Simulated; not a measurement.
Polarisability of the berkelium ion Bk+, [Rn] 5f9 7s1, at imaginary frequency. All-electron calculation, scalar-relativistic Kohn-Sham, LDA (Slater exchange, VWN5 correlation), spin-polarised, spherical densities, finite nucleus; open shells are filled with parallel spins first (spin-orbit coupling, left out, can overturn this in heavy ions); Fermi nuclear charge, rms radius 5.82 fm (estimated from 0.836 A^(1/3) + 0.57 fm). Program: a radial shooting solver on a logarithmic mesh with Libxc functionals. Response by self-consistent Sternheimer equations with the Hartree and adiabatic LDA kernel, the relativistic mass of each level held fixed and spin-orbit coupling left out.

| w (hartree) | alpha1(iw) (bohr^3) |
|---|---|
| 0.00266 | 51.25 |
| 0.0143 | 50.96 |
| 0.0360 | 49.42 |
| 0.0697 | 45.10 |
| 0.118 | 37.32 |
| 0.186 | 27.88 |
| 0.280 | 19.63 |
| 0.413 | 13.75 |
| 0.605 | 9.788 |
| 0.892 | 6.919 |
| 1.35 | 4.623 |
| 2.12 | 2.767 |
| 3.59 | 1.397 |
| 6.94 | 0.5292 |
| 17.5 | 0.1177 |

Static values: alpha1 = 51.26 bohr^3 (7.596 angstrom^3; uncoupled 90.93). C6 = 467.0, triple-dipole C9 = 15740 atomic units. One-pole (London) frequency 4 C6 / (3 alpha1^2) = 0.237 hartree, against 0.321 for minus the highest occupied eigenvalue.

Run time: the run behind this took 2 s of wall time on one thread (processor not recorded).
